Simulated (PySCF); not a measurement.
Here is a computed PBE0-D3(BJ)/def2-SVP geometry (Å):
```
atom  x, y, z in Å
C1     2.5421   -0.6640   -0.0801
Si2    1.4374    0.0507    1.2392
C3    -0.2889    0.2168    0.5096
N4    -1.3376    0.3115    0.0351
Ga5   -3.2878    0.4579   -0.8336
H6     3.5656   -0.7738    0.3097
H7     2.1808   -1.6542   -0.3947
H8     2.5744   -0.0056   -0.9607
H9     1.8100    1.4289    1.6553
H10    1.2676   -0.8330    2.4232
H11   -3.9889    1.2314    0.3506
H12   -3.5602   -1.0907   -0.9843
H13   -2.8839    1.2718   -2.1257
```

Charge 0, singlet.

Task: Which heavy atoms are bonded, and with what formal order?

Result: C1–Si2 1.86 Å (single); Si2–C3 1.88 Å (single); C3–N4 1.15 Å (triple); N4–Ga5 2.14 Å (single). Bonds to hydrogen (Å): C1–H6 1.10; C1–H7 1.10; C1–H8 1.10; Si2–H9 1.49; Si2–H10 1.49; Ga5–H11 1.58; Ga5–H12 1.58; Ga5–H13 1.58. The orders are those of one drawing; other resonance forms can be drawn.

Task: Write the SMILES.

Result: `C[SiH2]C#[N+][GaH3-]`, C2H8GaNSi. Among its features: Si–H bond and C–Si bond.

Task: Classify the heavy atoms.

Result: C1: Si-methyl carbon; Si2: SiH2 silicon; C3: triply bonded carbon; N4: nitrogen bonded to C and Ga; Ga5: gallium bonded to N and 3 H.

Task: What is the arrangement about Ga5?

Result: It has 4 neighbours (N4, H11, H12, H13) and is distorted tetrahedral (angles from 97.4° to 118.4°).

Task: What is the arrangement about C1?

Result: It has 4 neighbours (Si2, H6, H7, H8) and is tetrahedral (angles from 108.4° to 110.8°).

Run time: the PBE0-D3(BJ)/def2-SVP geometry optimisation behind this (13 atoms in its input) took 62 s of wall time on one thread of Arm Neoverse V1, with a peak memory of 0.55 GiB. The host was shared with other jobs, which can slow a run.
